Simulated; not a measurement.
Geometry optimisation, RKS r2SCAN/def2-SVP.

input.yaml

```yaml
crystal:
  periodic: [false, false, false]
  atoms:
    - { symbol: "N", position_ang: [-1.6598, 0.3712, 0.1428] }
    - { symbol: C, position_ang: [-0.7434, -0.0756, 1.0973] }
    - { symbol: Ga, position_ang: [-2.11075, -0.53784, 2.89583] }
    - { symbol: "N", position_ang: [-2.41374, 0.97783, 3.6564] }
    - { symbol: O, position_ang: [-2.32385, -1.85563, 2.77167] }
    - { symbol: H, position_ang: [-1.408, 1.3942, -0.1456] }
    - { symbol: H, position_ang: [-1.589, -0.1754, -0.7201] }
    - { symbol: H, position_ang: [-0.19985, -0.99112, 0.76095] }
    - { symbol: H, position_ang: [0.00354, 0.70261, 1.32115] }
    - { symbol: H, position_ang: [-3.25237, 1.00241, 3.02694] }
    - { symbol: H, position_ang: [-1.84573, 1.86949, 3.31495] }
    - { symbol: H, position_ang: [-3.16492, -1.81414, 2.29905] }
basis:
  gaussian: { orbitals: def2-SVP }
hamiltonian:
  xc: r2scan
relax:
  f_tol: 0.015
  max_steps: 40
```

Run as:

```bash
$ dft run input.yaml --threads 2 --pin off --max-ram 3072MiB --backend cpu --events-out ev --progress --plain --runs-dir out
```

Q: Where does it end, and by what steps?

A: It did not converge within its limit. After 39 steps the energy has fallen by 9.135 eV; H12 moved furthest, 1.98 Å. The start is strongly strained (largest force component 37 eV/Å), so its close contacts needn't be bonds. Parted: Ga3–H12.

```json
{"step": "0", "energy less start (eV)": "0.0000", "largest force component (eV/Å)": "37.480", "accepted": "yes"}
{"step": "2", "energy less start (eV)": "-8.2386", "largest force component (eV/Å)": "2.597", "accepted": "yes"}
{"step": "4", "energy less start (eV)": "-8.7132", "largest force component (eV/Å)": "1.129", "accepted": "yes"}
{"step": "6", "energy less start (eV)": "-8.8891", "largest force component (eV/Å)": "0.372", "accepted": "yes"}
{"step": "8", "energy less start (eV)": "-8.9178", "largest force component (eV/Å)": "0.564", "accepted": "no"}
{"step": "10", "energy less start (eV)": "-8.9853", "largest force component (eV/Å)": "0.209", "accepted": "yes"}
{"step": "12", "energy less start (eV)": "-9.0249", "largest force component (eV/Å)": "0.323", "accepted": "yes"}
{"step": "14", "energy less start (eV)": "-9.0410", "largest force component (eV/Å)": "0.884", "accepted": "yes"}
{"step": "16", "energy less start (eV)": "-9.0568", "largest force component (eV/Å)": "0.296", "accepted": "yes"}
{"step": "18", "energy less start (eV)": "-9.0608", "largest force component (eV/Å)": "0.132", "accepted": "yes"}
{"step": "20", "energy less start (eV)": "-9.0660", "largest force component (eV/Å)": "0.048", "accepted": "yes"}
{"step": "22", "energy less start (eV)": "-9.0668", "largest force component (eV/Å)": "0.247", "accepted": "no"}
{"step": "24", "energy less start (eV)": "-9.0712", "largest force component (eV/Å)": "0.164", "accepted": "yes"}
{"step": "26", "energy less start (eV)": "-9.0745", "largest force component (eV/Å)": "0.232", "accepted": "yes"}
{"step": "28", "energy less start (eV)": "-9.0840", "largest force component (eV/Å)": "0.214", "accepted": "yes"}
{"step": "30", "energy less start (eV)": "-9.1078", "largest force component (eV/Å)": "0.156", "accepted": "yes"}
{"step": "32", "energy less start (eV)": "-9.1130", "largest force component (eV/Å)": "0.422", "accepted": "yes"}
{"step": "34", "energy less start (eV)": "-9.1237", "largest force component (eV/Å)": "0.261", "accepted": "no"}
{"step": "36", "energy less start (eV)": "-9.1317", "largest force component (eV/Å)": "0.118", "accepted": "yes"}
{"step": "38", "energy less start (eV)": "-9.1346", "largest force component (eV/Å)": "0.074", "accepted": "yes"}
{"step": "39", "energy less start (eV)": "-9.1348", "largest force component (eV/Å)": "0.031", "accepted": "yes"}
```

```xyz
12
Properties=species:S:1:pos:R:3
N -1.035 0.980 0.143
C -0.961 -0.375 0.693
Ga -2.007 -0.453 2.351
N -2.989 0.970 2.905
O -1.946 -1.919 3.384
H -0.520 1.627 0.741
H -0.572 1.024 -0.766
H -1.460 -1.074 -0.003
H 0.061 -0.786 0.845
H -3.628 0.999 3.691
H -3.140 1.751 2.274
H -2.511 -1.876 4.165
```

Time of the run: 3.4 min on 2 threads of Arm Neoverse V1, with other jobs on the host, peak memory 0.2 GiB.
